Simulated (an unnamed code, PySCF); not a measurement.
Isomers of CH5NSi2. Isolated molecules, 0 K electronic values unless said otherwise. One relaxed conformer stands for each flexible species; it need not be the lowest. Strings in code marks are SMILES. Quantity: electronic energy of isomers of CH5NSi2 relative to `C1=N[SiH2][SiH2]1`. Level 1: PBE-D3(BJ)/def2-TZVP // B3LYP-D3(BJ)/def2-TZVP (PySCF). Level 2: frozen-core CCSD(T)/cc-pVTZ // B3LYP-D3(BJ)/def2-TZVP (unnamed code).

| case | level 1 (kcal/mol) | level 2 (kcal/mol) |
|---|---|---|
| `C1=[SiH][SiH2]N1` | 3.5 | 8.9 |
| `[H]/N=[SiH]\C=[SiH2]` (N–Si–C–Si torsion 180°) | 15.2 | withheld |
| `C1N=[SiH][SiH2]1` | 16.8 | 20.5 |
| `C=N[SiH]=[SiH2]` (C–N–Si–Si torsion 168°) | 18.5 | 21.3 |
| `N[SiH]=C=[SiH2]` (H–N–Si–C torsion 180°) | 19.0 | 20.6 |
| `[H]/N=[SiH]/[SiH]=C` (C–Si–Si–N torsion 180°) | 19.4 | 22.5 |

Q: Fit level 2 = a + b·x to the 5 complete rows by least squares, with x = level 1 in kcal/mol. Give a, b and the rms residual, and predict the withheld value.

A: Means of the 5 rows: x̄ = 15.44, ȳ = 18.76 kcal/mol. Σ(x − x̄)² = 182.13 and Σ(x − x̄)(y − ȳ) = 149.23, so b = 0.819 and a = ȳ − b·x̄ = 6.11 kcal/mol. The rms residual is 0.60 kcal/mol. At x = 15.2 the line gives 18.6 kcal/mol. The run for `[H]/N=[SiH]\C=[SiH2]` (N–Si–C–Si torsion 180°) gave 17.2 kcal/mol, so the line is off by 1.4 kcal/mol, more than twice the rms residual.

Codes: unnamed code, PySCF.
